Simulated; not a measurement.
Kinetic energies: the exact non-interacting value of the Kohn-Sham orbitals and orbital-free approximations, in hartree. Species: Mg2+ [Ne]; Re+ [Xe] 4f14 5d5 6s1; Po16+ [Xe] 4f14; Mt4+ [Rn] 5f14 6d5. Calculated with a radial shooting solver on a logarithmic mesh with Libxc functionals: non-relativistic Kohn-Sham, PBE, spin-polarised, spherical densities, point nucleus. Every spin shell is full or empty, so the densities are truly spherical. Functionals are evaluated on that one density, not self-consistently.

functional,Mg2+,Re+,Po16+,Mt4+
exact,198.777,15784.0,20593.3,38379.8
Thomas-Fermi,183.06,15035,19653,36781
von Weizsacker,132.44,5715.1,7210.6,12240
TF + vW/9,197.77,15670,20454,38141
TF + vW/5,209.55,16178,21095,39229
LC94,198.98,15782,20598,38397
APBEK,199.24,15786,20603,38401
revAPBEK,200.09,15809,20630,38446
Perdew 92,197.80,15671,20456,38144
PG1,254.92,17788,23118,42611
DePristo-Kress,198.78,15749,20553,38305
Ernzerhof,199.46,15704,20497,38210

Run times: 4 timed runs behind this took 0.11 to 0.35 s of wall time each, on one thread (processor not recorded).
